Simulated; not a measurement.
Results of a calculation; reference values are marked as such.
Minus the highest occupied eigenvalue as an estimate of the ionisation energy, At20+ to At39+. The LB94 potential has the -1/r tail that LDA and GGA lack but no energy functional. Level of theory: scalar-relativistic Kohn-Sham, LB94 model potential, spin-polarised, spherical densities, finite nucleus; open shells are filled with parallel spins first (spin-orbit coupling, left out, can overturn this in heavy ions); Fermi nuclear charge, rms radius 5.5391 fm (a radial shooting solver on a logarithmic mesh with Libxc functionals).

| species | configuration | HOMO | -e(HOMO) (eV) | <r> (bohr) | IE, NIST (eV) | kind |
|---|---|---|---|---|---|---|
| At20+ | [Kr] 4d10 4f14 5s2 5p3 | 5p up | 538.96 | 0.799 | 540 | theory |
| At21+ | [Kr] 4d10 4f14 5s2 5p2 | 5p up | 568.09 | 0.791 | 600 | theory |
| At22+ | [Kr] 4d10 4f14 5s2 5p1 | 5p up | 597.74 | 0.782 | 630 | theory |
| At23+ | [Kr] 4d10 4f14 5s2 | 5s | 713.36 | 0.717 | 720 | theory |
| At24+ | [Kr] 4d10 4f14 5s1 | 5s up | 746.45 | 0.711 | 750 | theory |
| At25+ | [Kr] 4d10 4f14 | 4f | 841.38 | 0.398 | 790 | theory |
| At26+ | [Kr] 4d10 4f13 | 4f down | 893.93 | 0.392 | 860 | theory |
| At27+ | [Kr] 4d10 4f12 | 4f down | 947.59 | 0.387 | 920 | theory |
| At28+ | [Kr] 4d10 4f11 | 4f down | 1002.4 | 0.382 | 990 | theory |
| At29+ | [Kr] 4d10 4f10 | 4f down | 1058.2 | 0.377 | 1050 | theory |
| At30+ | [Kr] 4d10 4f9 | 4f down | 1115.1 | 0.373 | 1120 | theory |
| At31+ | [Kr] 4d10 4f8 | 4f down | 1173.1 | 0.368 | 1180 | theory |
| At32+ | [Kr] 4d10 4f7 | 4f up | 1242.5 | 0.363 | 1250 | theory |
| At33+ | [Kr] 4d10 4f6 | 4f up | 1303.1 | 0.359 | 1320 | theory |
| At34+ | [Kr] 4d10 4f5 | 4f up | 1364.7 | 0.355 | 1380 | theory |
| At35+ | [Kr] 4d10 4f4 | 4f up | 1427.3 | 0.351 | 1450 | theory |
| At36+ | [Kr] 4d10 4f3 | 4f up | 1491.0 | 0.347 | 1510 | theory |
| At37+ | [Kr] 4d10 4f2 | 4f up | 1555.6 | 0.343 | 1590 | theory |
| At38+ | [Kr] 4d10 4f1 | 4f up | 1621.2 | 0.339 | 1650 | theory |
| At39+ | [Kr] 4d10 | 4d | 1960.4 | 0.360 | 1948 | theory |

Reference values: NIST Atomic Spectra Database (exp. = measured, semi-emp. = semi-empirical, theory = theoretical value adopted there). Open shells are spherical and high-spin; term and fine-structure splittings are not resolved. Spin-orbit splitting is averaged out at the scalar-relativistic level.

Time and hardware: 20 timed runs behind this took 0.18 to 0.24 s of wall time each (median 0.21 s), on one thread (processor not recorded).
